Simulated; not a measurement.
Consider the redistribution: `[GeH3][SiH]1CS1` + `CS[SiH2]O` → `O[SiH2][S][GeH3]` + `C[SiH]1CS1`.

Isolated molecules relaxed with PBE0-D4/def2-TZVP; ΔE leaves out vibrations. CCSD(T)/CBS is the MP2 limit (def2-TZVPP, def2-QZVPP) plus CCSD(T) − MP2 in def2-TZVPP, frozen cores. Functionals use def2-TZVPP. For Ge outer-core shells are correlated without core-valence functions, which leaves a few kJ/mol of doubt a bond. Scalar relativity is left out up to krypton. Each species was taken in one conformer, which may not be the lowest.

```csv
level,ΔE (kJ/mol),difference from CCSD(T)/CBS
ωB97X-V,-85.8,0.0
PBE,-74.4,11.4
r2SCAN,-85.3,0.5
SCS-MP2/def2-TZVPP,-91.0,-5.2
CCSD/def2-TZVPP,-88.0,-2.2
CCSD(T)/def2-TZVPP,-86.8,-1.0
SCS-MP2/def2-QZVPP,-90.9,-5.1
HF/CBS(def2),-96.7,-10.9
MP2/CBS(def2),-92.0,-6.2
CCSD/CBS(def2),-87.0,-1.2
CCSD(T)/CBS,-85.8,0
```

Largest T1 diagnostic among the species: 0.013.

In def2-TZVPP, CCSD(T) changes the Hartree–Fock value by +9.4 kJ/mol (the triples alone add +1.2 kJ/mol) and MP2 changes it by +3.2 kJ/mol. From PBE to PBE0 (25 % exact exchange), in def2-TZVPP and without D4, ΔE moves by −6.5 kJ/mol.

CCSD(T)/CBS has its own doubt, a few kJ/mol and more with outer-core shells, so smaller differences from it don't rank the levels.

Wall-clock times of runs on species here (10 atoms): PBE0-D4/def2-TZVPP single point (4 runs), 1.2 to 5.5 s each on 2 to 4 threads; PBE0-D4/def2-TZVP vibrational analysis (2 runs), 3 to 3.3 min each on 2 threads. They ran on AMD EPYC 9R45 or Arm Neoverse V1. The hosts were shared, and the program was a development build.
